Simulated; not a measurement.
Trial structure: F5Si2 (intended: SMILES F[Si](F)[Si](F)(F)F), flat 2D drawing taken as the geometry.

```xyz
7

F     -1.8275     1.4772     0.0000
Si    -0.9747     0.0000     0.0000
F     -1.8275    -1.4772     0.0000
Si     0.7310     0.0000     0.0000
F      0.7310    -1.7057     0.0000
F      0.7310     1.7057     0.0000
F      2.4367     0.0000     0.0000
```
Charge 0, spin multiplicity 2.

Q: Where does a relaxation with PBE0/def2-TZVP, unrestricted take it?

A: After 8 energy evaluations the energy has fallen by 116.5 kcal/mol and the intended bonds are there. The end point (C2v): saddle of order 2, 312i, 123i cm⁻¹. The lowest imaginary mode moves mainly Si2, Si4, F1, F3, F5, F6, out of the plane. The symmetry of the start probably held the run here.
Pushed off the saddle, the structure relaxes by a further 52.3 kcal/mol and now the bonds are those of the previous point (now against before: Si–Si 2.37 against 2.22 Å; sorted bond angles differing by up to 67°, as the silicon centres are no longer flat). The end point (Cs): minimum.

Final geometry:
Bond lengths (Å): F1–Si2 1.592, Si2–F3 1.592, Si2–Si4 2.367, Si4–F5 1.577, Si4–F6 1.577, Si4–F7 1.577; angles (°): F1–Si2–F3 107.0, F1–Si2–Si4 108.5, F3–Si2–Si4 108.5, Si2–Si4–F5 108.6, Si2–Si4–F6 108.6, Si2–Si4–F7 115.8, F5–Si4–F6 107.9, F5–Si4–F7 107.9, F6–Si4–F7 107.9.

At the end point <S²> = 0.75. Bonds are judged by distance (1.2 times the sum of covalent radii, 1.32 for bridging hydrogen, 1.5 where pieces are held stiffly; atoms across a flat four-ring of two O, N, S or halogen bridges, and doubly bridged s-block atoms, are not joined).
